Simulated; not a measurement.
Reactions of BClH6Si2, SMILES `B[SiH]([SiH3])Cl`.

Calculated with an electronic-structure code (gas phase, PBE0-D4/def2-TZVP geometries, no zero-point term in ΔE). CCSD(T)/CBS is the MP2 limit (def2-TZVPP, def2-QZVPP) plus CCSD(T) − MP2 in def2-TZVPP, frozen cores. This one scheme is used for every species. One conformer a species, not always the lowest.

Order these by ΔE at CCSD(T)/CBS, lowest first. (Estimate.)
A. `B[SiH]([SiH3])Cl` + `BN=C` → `BC=NB` + `[SiH3][SiH2]Cl`
B. `B[SiH]([SiH3])Cl` + `CN[SiH2]N` → `BN[SiH2]NC` + `[SiH3][SiH2]Cl`
C. `B[SiH]([SiH3])Cl` + `BOC` → `BOC[SiH3]` + `B[SiH2]Cl`
D. `B[SiH]([SiH3])Cl` + `BO[SiH2]C` → `BO[SiH]([SiH3])Cl` + `B[SiH2]C`
E. `B[SiH]([SiH3])Cl` + `OB(O)O` → `OB(O)O[SiH3]` + `B[SiH2]Cl`
F. `B[SiH]([SiH3])Cl` + `N=C(O)CO` → `OC/C(O)=N\[SiH3]` + `B[SiH2]Cl`
G. `B[SiH]([SiH3])Cl` + `[OH][Al]([F])[SH]` → `[F][Al]([SH])[O][SiH3]` + `B[SiH2]Cl`
H. `B[SiH]([SiH3])Cl` + `C[SiH2]N[SiH3]` → `BN([SiH3])[SiH2]C` + `[SiH3][SiH2]Cl`

B (-156.4 kJ/mol), H (-144.1 kJ/mol), G (-102.4 kJ/mol), E (-81.7 kJ/mol), F (-41.0 kJ/mol), A (-20.3 kJ/mol), D (+12.1 kJ/mol), C (+26.1 kJ/mol).

Largest T1 diagnostic: 0.017, for `BC=NB`.

Wall-clock times of runs on species here: PBE0-D4/def2-TZVP vibrational analysis (15 runs), 28 s to 3.1 min each. They ran on 2 to 4 threads of various AMD EPYC, Arm Neoverse and Intel Xeon processors (where recorded), plus one NVIDIA H100 GPU for one of the runs. Some shared hosts and GPUs; development build.
